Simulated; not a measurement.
Species: Pa2+. Configuration: [Rn] 5f2 6d1. Calculated with a radial shooting solver on a logarithmic mesh with Libxc functionals: scalar-relativistic Kohn-Sham, PBE, spin-polarised, spherical densities, point nucleus; open shells are filled with parallel spins first (spin-orbit coupling, left out, can overturn this in heavy ions).

Unscreened Slater integrals over Kohn-Sham orbitals (hartree). They are taken over the spin-up orbitals.

integral      value
F0(6d,6d)   0.32500
F2(6d,6d)   0.17383
F4(6d,6d)   0.11624
F0(6d,5f)   0.39011
F2(6d,5f)   0.14418
F4(6d,5f)  0.081238
G1(6d,5f)   0.10254
G3(6d,5f)  0.073419
G5(6d,5f)  0.054392
F0(6d,6p)   0.37832
F2(6d,6p)   0.17893
G1(6d,6p)   0.19128
G3(6d,6p)   0.12050
F0(6d,6s)   0.39423
G2(6d,6s)  0.092319
F0(5f,5f)   0.59588
F2(5f,5f)   0.28977
F4(5f,5f)   0.18630
F6(5f,5f)   0.13564
F0(5f,6p)   0.52393
F2(5f,6p)   0.24678
G2(5f,6p)   0.18540
G4(5f,6p)   0.13316
F0(5f,6s)   0.59188
G3(5f,6s)   0.20200
F0(6p,6p)   0.48692
F2(6p,6p)   0.26685
F0(6p,6s)   0.53081
G1(6p,6s)   0.33187
F0(6s,6s)   0.59572

Derived for the open shells (J is the average intra-shell exchange parameter used in DFT+U). 5f: F4/F2 = 0.643, F6/F2 = 0.468, J = (286 F2 + 195 F4 + 250 F6)/6435 = 0.02379 hartree. 6d: Racah B = F2/49 - 5 F4/441 = 0.002230 hartree, C = 35 F4/441 = 0.009225 hartree, C/B = 4.14, F4/F2 = 0.669, J = (F2 + F4)/14 = 0.02072 hartree.

The calculation behind this took 0.41 s on one thread (processor not recorded).
